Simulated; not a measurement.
Coulomb parameter of the 5f shell of the californium ion Cf+ in the model configuration [Rn] 5f10 7s1, as a second difference U = [E(n + 0.5) + E(n - 0.5) - 2 E(n)] / (0.5)^2 with all orbitals relaxed. "Bare": the charge of the atom changes with n. "Screened": the 7s shell takes up the change at fixed total charge, which measures U(5f,5f) + U(7s,7s) - 2 U(5f,7s). Calculated with a radial shooting solver on a logarithmic mesh with Libxc functionals: scalar-relativistic Kohn-Sham, PBE, spin-unpolarised, spherical densities, point nucleus.

[
 {"case": "start", "configuration": "[Rn] 5f10 7s1", "E - E(n) (eV)": "0.000"},
 {"case": "bare +0.5", "configuration": "[Rn] 5f10.5 7s1", "E - E(n) (eV)": "-3.876"},
 {"case": "bare -0.5", "configuration": "[Rn] 5f9.5 7s1", "E - E(n) (eV)": "6.964"},
 {"case": "screened +0.5", "configuration": "[Rn] 5f10.5 7s0.5", "E - E(n) (eV)": "-0.238"},
 {"case": "screened -0.5", "configuration": "[Rn] 5f9.5 7s1.5", "E - E(n) (eV)": "1.180"}
]

U(bare) = 12.350 eV, U(screened by 7s) = 3.766 eV, against the Slater integral F0(5f,5f) = 21.006 eV with frozen orbitals.

Run times: 5 timed runs behind this needed 0.26 to 0.28 s of wall time each (median 0.27 s), on one thread (processor not recorded).
